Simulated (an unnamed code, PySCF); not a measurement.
C₄H₅BFN, SMILES N#C[C@H]1CCB1F. Atoms are numbered in the order given.

```xyz
12

N      2.8345     0.0568    -0.3996
C      1.6881     0.1988    -0.5055
C      0.2501     0.3357    -0.6076
C     -0.6117    -0.8907    -1.1011
C     -1.7395    -0.6705    -0.0388
B     -0.6961     0.2602     0.6784
F     -0.5330     0.6855     1.9103
H     -0.0015     1.2364    -1.1961
H     -0.0716    -1.8333    -0.9351
H     -0.9147    -0.8392    -2.1565
H     -2.5951    -0.1115    -0.4548
H     -2.1304    -1.5584     0.4799
```

Coordinates come from a B3LYP-D3(BJ)/def2-SVP optimisation. The structure was generated by enumeration; whether it is a known compound was not checked.

Two levels are set side by side: PBE-D3(BJ)/def2-SVP (unnamed code) and B3LYP-D3(BJ)/def2-SVP (unnamed code). Each level has its own optimised geometry; the coordinates shown are those of the second. Frequencies come from the Hessian of PySCF at each geometry. Differences are taken from unrounded values.

| quantity | B3LYP-D3(BJ) | PBE-D3(BJ) | PBE-D3(BJ) minus B3LYP-D3(BJ) |
|---|---|---|---|
| mean bond length (Å) | 1.312 | 1.318 | 0.006 |
| bond N1–C2 (Å) | 1.160 | 1.173 | 0.013 |
| bond C2–C3 (Å) | 1.448 | 1.447 | -0.001 |
| bond C3–C4 (Å) | 1.578 | 1.581 | 0.003 |
| bond C3–B6 (Å) | 1.598 | 1.604 | 0.005 |
| bond C4–C5 (Å) | 1.565 | 1.566 | 0.001 |
| bond C5–B6 (Å) | 1.571 | 1.574 | 0.003 |
| bond B6–F7 (Å) | 1.313 | 1.322 | 0.009 |
| bond C3–H8 (Å) | 1.105 | 1.113 | 0.008 |
| bond C4–H9 (Å) | 1.099 | 1.107 | 0.008 |
| bond C4–H10 (Å) | 1.099 | 1.108 | 0.008 |
| bond C5–H11 (Å) | 1.103 | 1.111 | 0.007 |
| bond C5–H12 (Å) | 1.100 | 1.107 | 0.007 |
| highest harmonic wavenumber (cm⁻¹) | 3141 | 3082 | -59 |
| mean harmonic wavenumber (cm⁻¹) | 1269 | 1235 | -34 |
| zero-point energy (kcal/mol) | 54.41 | 52.96 | -1.45 |

Exact exchange shortens and stiffens bonds; PBE has none. Differences between two approximate levels are no errors against the true value.
